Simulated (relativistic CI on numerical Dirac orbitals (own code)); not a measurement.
## One change at a time: Og IV

Base calculation: Dirac-Coulomb-Breit CI, orbitals from a KLI potential per configuration, QED by a radiative potential, valence Slater integrals scaled by 0.85, P86 correlation energy added to each configuration.

CI space (outside the closed core [Rn] 5f14): 6d¹⁰7s²7p³, 6d¹⁰7s²7p²7d, 6d¹⁰7s7p⁴, 6d¹⁰7s²7p²8s, 6d¹⁰7s²7p²7f, 6d¹⁰7s²7p²8p, 6d¹⁰7s²7p²6f, 6d¹⁰7p⁵, 6d¹⁰7s²7p²9s, 6d¹⁰7s7p³7d, 6d¹⁰7s²7p²8d, 6d¹⁰7s²7p²9p, 6d¹⁰7s²7p6f7d, 6d¹⁰7s²7p²10s, 6d¹⁰7s²7p²9d, 6d¹⁰7s²7p²5g, 6d¹⁰7s²7p²8f, 6d¹⁰7s7p³7f, 6d⁹7s²7p³6f, 6d⁹7s²7p⁴, 6d¹⁰7s²7p7d7f, 6d¹⁰7s²7p6f8s, 6d¹⁰7s²7p5g6f, 6d¹⁰7s7p³8s, 6d¹⁰7s7p²7d8s, 6d¹⁰7s²7p7d², 6d¹⁰7s²7d³, 6d¹⁰7s²7d²8s, 6d¹⁰7s²7d²7f, 6d¹⁰7s²7d²8p, 6d¹⁰7s²6f7d², 6d¹⁰7s²7p6f², 6d¹⁰7s²6f²7d, 6d¹⁰7s²6f²8s, 6d¹⁰7s²6f²7f, 6d¹⁰7s²6f²8p, 6d¹⁰7s²6f³, 6d¹⁰7s²7p7f², 6d¹⁰7s²7d7f², 6d¹⁰7s²7f²8s, 6d¹⁰7s²7f³, 6d¹⁰7s²7f²8p, 6d¹⁰7s²6f7f², 6d¹⁰7s²7p5g², 6d¹⁰7s²5g²7d, 6d¹⁰7s²5g²8s, 6d¹⁰7s²5g²7f, 6d¹⁰7s²5g²8p, 6d¹⁰7s²5g²6f, 6d¹⁰7s²7p8s², 6d¹⁰7s²7d8s², 6d¹⁰7s²7f8s², 6d¹⁰7s²8s²8p, 6d¹⁰7s²6f8s², 6d¹⁰7s²7p7d8s, 6d¹⁰7s²7d7f8s, 6d¹⁰7s²7d8s8p, 6d¹⁰7s²6f7d8s, 6d¹⁰7s²7p6f7f, 6d¹⁰7s²6f7d7f, 6d¹⁰7s²6f7f8s, 6d¹⁰7s²6f7f8p, 6d¹⁰7s²7p5g7d, 6d¹⁰7s²5g7d², 6d¹⁰7s²5g7d8s, 6d¹⁰7s²5g7d7f, 6d¹⁰7s²5g7d8p, 6d¹⁰7s²5g6f7d, 6d¹⁰7p³7d², 6d¹⁰7p²7d³, 6d¹⁰7p²7d²8s, 6d¹⁰7p²7d²7f, 6d¹⁰7p²7d²8p, 6d¹⁰7p²6f7d². Double excitations out of closed p, d and f shells are left out; levels of such configurations are missing from the list, as are those of other unlisted configurations, and high levels can miss mixing partners. These lack a partner that the ground configuration has and come out too high: 6d⁹7s²7p³6f, 6d⁹7s²7p⁴, 6d¹⁰7s²7p²9s, 6d¹⁰7s7p³7d, 6d¹⁰7s²7p²8d.

The lowest level and the first level of each name with at least 55 % of one term (blank where a level has no safe partner in the second run):

| Level | Base (cm⁻¹) | Shift (cm⁻¹) |
| --- | --- | --- |
| 6d¹⁰7s²7p³ ²P°3/2 | 0.0 | 0.0 |
| 6d¹⁰7s²7p³ ²D°5/2 | 97961.8 | +77.7 |
| 6d¹⁰7s²7p³ ²P°1/2 | 106855.2 | +79.6 |
| 6d¹⁰7s²7p²8s ⁴P3/2 | 183059.2 | -94.7 |
| 6d¹⁰7s²7p²8s ²P1/2 | 186205.2 | -82.9 |
| 6d¹⁰7s²7p²8s ²D5/2 | 187674.2 | -90.5 |
| 6d¹⁰7s²7p²8s ²D3/2 | 189740.1 | -70.0 |
| 6d¹⁰7s²7p²7d ⁴D1/2 | 200551.1 | +143.4 |
| 6d¹⁰7s²7p²7d ²G9/2 | 207475.6 | +128.3 |
| 6d¹⁰7s²7p²7d ²P1/2 | 216694.4 | +223.8 |
| 6d¹⁰7s²7p²8p ⁴D°3/2 | 216981.9 | +59.4 |
| 6d¹⁰7s²7p²6f ⁴F°3/2 | 221799.5 | +195.4 |
| 6d¹⁰7s²7p²6f ²H°11/2 | 226510.7 | +188.8 |

For a near-neutral ion this model can misplace configurations by up to about 10,000 cm⁻¹ (more where the count of f electrons changes) and terms by 10 to 25 % of their spread. Rates follow the energies as ν³ (E1, M1) or ν⁵ (E2), so they and the lifetimes can be off by large factors. The fine structure of a lone outer electron comes out too small, for d and f at times inverted, and misplaced configurations move strength between like terms.

Task: One thing was changed in a second run, which moved the levels as shown. Which?
A. valence Slater integrals scaled by 0.75
B. Breit term removed
C. configuration mixing switched off
D. self-excluded LDA correlation estimate
E. QED terms removed

Result: E. QED terms removed. QED shifts follow the density of s (and p1/2) electrons at the nucleus, so configurations move by their count of such electrons; where none moves, the smaller shifts of p3/2 electrons and of j = l + 1/2 against j = l − 1/2 set the pattern.

LS names give the leading component of a level, which can be under half, so a name can repeat, a term be missing and a line seem to break the LS rules.

Of two timed runs behind this, the shorter took 17 s of wall time and the longer 18 s, on one thread of Arm Neoverse V2. The hosts were shared with other jobs, which can slow a run.
